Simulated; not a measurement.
The numbers below are computed, except where a source is named.
Th III, 88 electrons, occupied as [Rn] 5f1 6d1. Code: a radial shooting solver on a logarithmic mesh with Libxc functionals. Model: scalar-relativistic Kohn-Sham, r2SCAN, spin-polarised, spherical densities, finite nucleus; open shells are filled with parallel spins first (spin-orbit coupling, left out, can overturn this in heavy ions); meta-GGA in the generalised Kohn-Sham scheme; Fermi nuclear charge, rms radius 5.7848 fm.

Radial electron density D(r) = 4 pi r^2 rho(r):

```
   r/bohr * D(r) (the largest magnitude, 175, reaches the edge; | marks zero)
 0.001204 |       *
 0.001413 |         *
 0.001645 |           *
 0.001915 |             *
 0.002247 |                *
 0.002616 |                   *
 0.003046 |                      *
 0.003545 |                         *
 0.004161 |                             *
 0.004844 |                                *
 0.005639 |                                   *
 0.006617 |                                     *
 0.007703 |                                       *
 0.008968 |                                        *
  0.01044 |                                       *
  0.01225 |                                      *
  0.01426 |                                    *
   0.0166 |                                   *
  0.01949 |                                   *
  0.02268 |                                     *
  0.02641 |                                         *
  0.03074 |                                              *
  0.03608 |                                                   *
    0.042 |                                                      *
  0.04889 |                                                     *
  0.05738 |                                                 *
   0.0668 |                                            *
  0.07776 |                                          *
  0.09053 |                                             *
   0.1062 |                                                  *
   0.1237 |                                                    *
    0.144 |                                                *
    0.169 |                                       *
   0.1967 |                                *
    0.229 |                               *
   0.2666 |                                   *
   0.3128 |                                    *
   0.3642 |                                *
    0.424 |                       *
   0.4975 |               *
   0.5792 |            *
   0.6743 |           *
    0.785 |         *
   0.9212 |       *
    1.072 |    *
    1.248 |   *
    1.465 |  *
    1.706 | *
    1.986 | *
    2.312 |*
    2.713 |*
    3.158 *
    3.676 *
    4.314 *
    5.022 *
    5.847 *
    6.807 *
    7.988 *
```

D(r) has 4 maxima, at r = 0.00897, 0.0437, 0.122, 0.303 bohr, and minima at 0.0178, 0.0771, 0.217 bohr, inside which lie 1.84, 10.86, 30.13 electrons.

Cost: the run behind this needed 0.4 s on one thread (processor not recorded).
